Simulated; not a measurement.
Cost and difference from CCSD(T) for GaHF (multiplicity 2, 85 basis functions): one start relaxed (with any descent from a saddle) and its vibrations computed at each level with the program in def2-TZVP; correlated levels with the program's default frozen cores. Costs are ratios of processor time on one shared machine, given to one figure, and levels within a factor of 2 count as equal; they include the program's searches for a lower electronic state, finite-difference vibrations and, for the cheapest levels, a share of start-up time. The cheapest run took about 7 core-seconds; the ratios of the correlated levels grow steeply with the size of the molecule.

End geometry at CCSD(T) (unrestricted):

```xyz
3

Ga     0.0419     0.0000    -0.6082
H      1.3930     0.0000     0.2520
F     -1.4349     0.0000     0.3561
```
Charge 0, spin multiplicity 2.

```csv
level,relative cost,geometry steps,largest bond-length difference (Å),"mean absolute wavenumber difference, modes matched by rank (cm⁻¹)"
HF,1,5,0.016,56
r2SCAN,2,5,0.005,31
MP2,3,5,0.017,38
CCSD(T),70,5,zero by definition,zero by definition
```

CCSD(T) costs about 70 times the cheapest level here. Below it, the mean wavenumber difference runs from 31 cm⁻¹ (r2SCAN) to 56 cm⁻¹ (HF).

CCSD(T) is a level with limits of its own, so these are differences from it and not errors. Atoms up to krypton are treated without relativity.
